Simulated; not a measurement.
Results of a calculation; reference values are marked as such.
Task: The mean radii <r> (bohr) of the occupied orbitals of an atom or ion are listed with their occupations. Code: a radial shooting solver on a logarithmic mesh with Libxc functionals. Model: scalar-relativistic Kohn-Sham, LDA (Slater exchange, Perdew-Wang correlation), spin-unpolarised, spherical densities, finite nucleus; Fermi nuclear charge, rms radius of each element as measured or else 0.836 A^(1/3) + 0.57 fm.

orbital  occ.      <r>
1s          2  0.01530
2s          2  0.06435
2p          6  0.05884
3s          2   0.1661
3p          6   0.1686
3d         10   0.1529
4s          2   0.3636
4p          6   0.3887
4d         10   0.4066
4f         14   0.4177
5s          2   0.7879
5p          6   0.8941
5d         10    1.118
6s          1    1.901
6p          5    2.433

Name the element and its charge.

Result: Z = 85, astatine, charge +1: At+ in [Xe] 4f14 5d10 6s1 6p5. The 1s radius gives Z: for a bare nucleus <r> = (2 gamma + 1)/(2Z) with gamma = sqrt(1 - (Z/c)^2), 0.01511 bohr for Z = 85, and screening makes it slightly larger (0.01530 here). The occupations add up to 84, and the charge is Z minus that.

Run time: the run behind this took 0.14 s (wall time) on one thread (processor not recorded).
